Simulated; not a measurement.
Reactions of `O[SiH]([SiH3])[SeH]`.

Program: an electronic-structure code. Geometries: PBE0-D4/def2-TZVP. ΔE: electronic, gas phase. CCSD(T)/CBS is the MP2 limit (def2-TZVPP, def2-QZVPP) plus CCSD(T) − MP2 in def2-TZVPP, frozen cores. This one scheme is used for every species. No spin–orbit coupling; open shells (•) take unrestricted orbitals. Elements past krypton have def2 core potentials. For In, Sb, Se outer-core shells are correlated without core-valence functions, which leaves a few kJ/mol of doubt a bond. Scalar relativity is left out up to krypton. One conformer a species, not always the lowest.

```csv
reaction,MP2/CBS(def2) (kJ/mol)
`O[SiH]([SiH3])[SeH]` → `O[SiH2][SeH]` + `[SiH2]`,251
`O[SiH]([SiH3])[SeH]` → `O[SiH2][Se][SiH3]`,-78
`O[SiH]([SiH3])[SeH]` + NH₃ → `N[SiH]([SiH3])[SeH]` + H₂O,41
`O[SiH]([SiH3])[SeH]` + `CC=N` → `CC(=N)[SeH]` + `O[SiH2][SiH3]`,96
`O[SiH]([SiH3])[SeH]` + `[NH2][SbH2]` → `[SiH3][NH][SbH2]` + `O[SiH2][SeH]`,-67
`O[SiH]([SiH3])[SeH]` → `[SeH]`• + `O[SiH][SiH3]`•,376
`O[SiH]([SiH3])[SeH]` + `[OH][In]([OH])[SH]` → `[OH][In]([SH])[O][SiH3]` + `O[SiH2][SeH]`,-113
`O[SiH]([SiH3])[SeH]` + `N[SiH3]` → `O[SiH]([SiH3])N[SiH3]` + H₂Se,4
`O[SiH]([SiH3])[SeH]` + `COCF` → `COC(F)[SeH]` + `O[SiH2][SiH3]`,136
`O[SiH]([SiH3])[SeH]` + H₂O → `O[SiH](O)[SiH3]` + H₂Se,-24
```

**Question.** Give the CCSD(T)/CBS values in the same order. (Best estimate.)

**Answer.** Computed: 236, -68, 42, 97, -58, 358, -106, -1, 131, -29 kJ/mol.

Largest T1 diagnostic: 0.016, for `[OH][In]([OH])[SH]`.

Wall times of runs on species here (2 to 14 atoms): PBE0-D4/def2-TZVPP single point (22 runs), 0.2 to 5.5 s each on 2 to 4 threads, plus one NVIDIA H100 GPU for one of the runs; PBE0-D4/def2-TZVP vibrational analysis (18 runs), 0.8 s to 3.9 min each on 2 to 4 threads, plus one NVIDIA H100 GPU for one of the runs. They ran on various AMD EPYC, Arm Neoverse and Intel Xeon processors (where recorded). Some hosts and some GPUs were shared with other jobs. The program was a development build.
